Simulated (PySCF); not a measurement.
## Correlation energy of Po (polonium, neutral)

[Xe] 4f14 5d10 6s2 6p3 7s1, high-spin 5S determinant (an excited configuration). Computed with PySCF 2.14 in aug-cc-pwCVTZ-DK3 (11s10p8d5f1g, 125 functions), with the spin-free X2C one-electron Hamiltonian (Gaussian nucleus). Frozen: [Xe] 4f14 5d10; 6 electrons correlated.

| level | correlation energy (mhartree) |
| --- | --- |
| CCSD | -76.85 |
| (T) | -2.63 |
| CCSD(T) | -79.48 |

Diagnostics: T1 = 0.0099, D1 = 0.0332, largest double amplitude 0.031.

Spin-orbit coupling is strong in this species (close to jj coupling), so the high-spin LS determinant is a model state, not a physical level. The outer electron is Rydberg-like, and this basis confines it to a smaller radius and binds it less than a complete one would.

Cost of the coupled-cluster step: roughly 27 core-seconds, for 6 correlated electrons.

Iterations:

```
CC2 = 0
CCSD nocc = (np.int64(5), np.int64(1)), nmo = (86, 86)
frozen orbitals [[0, 1, 2, 3, 4, 5, 6, 7, 8, 9, 10, 11, 12, 13, 14, 15, 16, 17, 18, 19, 20, 21, 22, 23, 24, 25, 26, 27, 28, 29, 30, 31, 32, 33, 34, 35, 36, 37, 38], [0, 1, 2, 3, 4, 5, 6, 7, 8, 9, 10, 11, 12, 13, 14, 15, 16, 17, 18, 19, 20, 21, 22, 23, 24, 25, 26, 27, 28, 29, 30, 31, 32, 33, 34, 35, 36, 37, 38]]
max_cycle = 100
direct = 0
conv_tol = 1e-08
conv_tol_normt = 1e-06
diis_space = 8
diis_start_cycle = 0
Init t2, MP2 energy = -0.0667959269323809
Init E_corr(UCCSD) = -0.0667959270336534
cycle = 1  E_corr(UCCSD) = -0.0747532158364498  dE = -0.0079572888  norm(t1,t2) = 0.0357171
cycle = 2  E_corr(UCCSD) = -0.0763027839680454  dE = -0.00154956813  norm(t1,t2) = 0.0108736
cycle = 3  E_corr(UCCSD) = -0.076899242223498  dE = -0.000596458255  norm(t1,t2) = 0.004245
cycle = 4  E_corr(UCCSD) = -0.0768552503364205  dE = 4.39918871e-05  norm(t1,t2) = 0.000522928
cycle = 5  E_corr(UCCSD) = -0.076853839263658  dE = 1.41107276e-06  norm(t1,t2) = 6.46783e-05
cycle = 6  E_corr(UCCSD) = -0.0768538450282631  dE = -5.76460511e-09  norm(t1,t2) = 1.07653e-05
cycle = 7  E_corr(UCCSD) = -0.0768538277439882  dE = 1.72842749e-08  norm(t1,t2) = 2.46718e-06
cycle = 8  E_corr(UCCSD) = -0.0768538256560907  dE = 2.08789751e-09  norm(t1,t2) = 3.53466e-07
UCCSD converged
E(UCCSD) = -22189.19240044058  E_corr = -0.0768538256560907
UCCSD(T) correction = -0.0026345015819439
```

Spin-orbit coupling is strong in this species, so the high-spin LS determinant is a model state.
